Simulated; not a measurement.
C2H8AlClSi can be A, `[SiH3][AlH][CH2]CCl`, or B, `C[SiH2][AlH][CH2]Cl`.

Gas-phase electronic energies from the program, PBE0-D4/def2-TZVP geometries. CCSD(T)/CBS adds triple-zeta CCSD(T) − MP2 to the extrapolated MP2 energy (def2 sets, frozen cores). DFT in def2-TZVPP. B3LYP here is the variant with VWN-RPA as its local correlation; programs differ in this. One conformer a species, not always the lowest. Close contacts that the SMILES don't draw, and that count in the energies: Cl···Al 2.46 Å in `C[SiH2][AlH][CH2]Cl`.

Which is lower in electronic energy at CCSD(T)/CBS, and by how much? (Best estimate.)

Computed: B, by 11.3 kcal/mol.

Give E(B) − E(A) in kcal/mol with MP2/def2-TZVPP, B3LYP-D4, HF/def2-TZVPP, B2PLYP, B3LYP, PBE0-D4, PBE-D4. (An estimate is asked.)

Computed: MP2/def2-TZVPP -11.5, B3LYP-D4 -10.9, HF/def2-TZVPP -8.6, B2PLYP -10.8, B3LYP -10.2, PBE0-D4 -11.5, PBE-D4 -11.6. None reverses the order clearly.

Largest T1 diagnostic: 0.011.

The D4 term adds −0.7 kcal/mol with B3LYP and −0.4 kcal/mol with PBE0; it sums over pairs of atoms, weighted by their polarisabilities, and B3LYP, whose exchange is more repulsive, gets the larger term. In def2-TZVPP, CCSD(T) changes the Hartree–Fock value by −2.4 kcal/mol (the triples alone add −0.6 kcal/mol) and MP2 changes it by −2.9 kcal/mol.

Wall times of runs on species here (13 atoms): PBE-D4/def2-TZVPP single point (2 runs), 3.5 to 3.6 s each; B3LYP-D4/def2-TZVPP single point (2 runs), 7.5 to 8 s each; PBE0-D4/def2-TZVP relaxation (2 runs), 36 s to 2.4 min each; CCSD(T)/def2-TZVPP single point (2 runs), 4.3 to 4.8 min each. They ran on 4 threads of Arm Neoverse V1 or Arm Neoverse V2. The hosts were shared with other jobs. The program was a development build.
